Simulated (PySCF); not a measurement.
The aim was a calculation of C2H4Cl (SMILES C[CH-]Cl), charge -1, singlet, geometry from GFN2-xTB (in this run its highest filled SCF level lies above zero, so its values depend strongly on the basis, on diffuse functions most of all) with CAMB3LYP/def2-SVP in PySCF.

Input for PySCF:
```python
from pyscf import gto, scf, dft

mol = gto.M(
    atom='''
C    -0.04236295    0.94301768    0.11643630
C     1.46068694    0.70302549   -0.00366344
Cl   -0.80766603   -0.77835367    0.01458756
H    -0.36931829    1.35703846   -0.87902207
H     1.94738318    1.68689299   -0.01568052
H     1.83394692    0.15833098    0.87083844
H     1.80836665    0.15349103   -0.90076143
''',
    basis='def2-svp',
    charge=-1,
    verbose=3,
)

mf = dft.RKS(mol)
mf.XC = 'camb3lyp'
mf.kernel()
```

What the program printed (banner, timings and long lists left out):

```
<class 'pyscf.dft.rks.RKS'> does not have attributes  XC
converged SCF energy = -536.310747891657
```

### Question
Diagnose this run.

### Answer
The functional was set on a name that is no attribute, so the default LDA ran. The run ends without an error, but with the wrong result: -536.31075 Eh against -538.51149 Eh for the correct input (2.20 Eh). Signs: functional in use LDA,VWN in place of camb3lyp. Mend: mf.xc.
```diff
 mf = dft.RKS(mol)
-mf.XC = 'camb3lyp'
+mf.xc = 'camb3lyp'
 mf.kernel()
```
